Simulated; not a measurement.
`C[NH][AlH][Cl]` + NH₃ → `C[NH][AlH][NH2]` + HCl  (ligand exchange at the Al–Cl bond)

Isolated molecules relaxed with PBE0-D4/def2-TZVP; ΔE leaves out vibrations. CBS: MP2 limit from def2 TZ/QZ plus the TZ coupled-cluster correction, frozen cores. This one scheme is used for every species. DFT in def2-TZVPP. B3LYP here is the variant with VWN-RPA as its local correlation; programs differ in this. Each species was taken in one conformer, which may not be the lowest.

```json
{"level": "B3LYP-D4", "ΔE (kJ/mol)": "83.1"}
{"level": "PBE", "ΔE (kJ/mol)": "84.9"}
```

Problem. What does CCSD(T)/CBS give? (Estimate.)

Solution. Computed: +84.7 kJ/mol. The listed levels differ from it by -1.6, 0.2 kJ/mol.

Problem. What do rigid-rotor, harmonic-oscillator terms from PBE0-D4/def2-TZVP frequencies (298.15 K, 1 bar) make of the CCSD(T)/CBS value? (Best estimate.)

Solution. The calculation gave: ΔZPE = -10.8 kJ/mol, ΔH = +74.9 kJ/mol, ΔS = 1 J/(mol·K), ΔG = +74.6 kJ/mol.

Largest T1 diagnostic among the species: 0.010.

Leaving LDA and LC-ωPBE aside and taking each functional with its dispersion term where it has one, the values, not all of them listed here, spread over 7.3 kJ/mol, from CAM-B3LYP-D4 to r2SCAN0-D4. LDA lies −6.6 kJ/mol from PBE without D4. In def2-TZVPP, CCSD(T) changes the Hartree–Fock value by −8.4 kJ/mol (the triples alone add +0.0 kJ/mol) and MP2 changes it by −5.9 kJ/mol. From BLYP to BHLYP (50 % exact exchange), in def2-TZVPP and without D4, ΔE moves by +4.3 kJ/mol.

CCSD(T)/CBS has its own doubt, a few kJ/mol and more with outer-core shells, so smaller differences from it don't rank the levels.

Wall times of runs on species here (2 to 11 atoms): PBE0-D4/def2-TZVPP single point (4 runs), 0.2 to 6.5 s each; CAM-B3LYP-D4/def2-TZVPP single point (4 runs), 0.25 to 7.5 s each; PBE0-D4/def2-TZVP relaxation (4 runs), 0.65 to 48 s each; PBE0-D4/def2-TZVP vibrational analysis (4 runs), 1.5 s to 4.2 min each. They ran on 2 threads of AMD EPYC 7R13 or Arm Neoverse V1 (where recorded). Some hosts were shared, so the times are rough. The program was a development build.
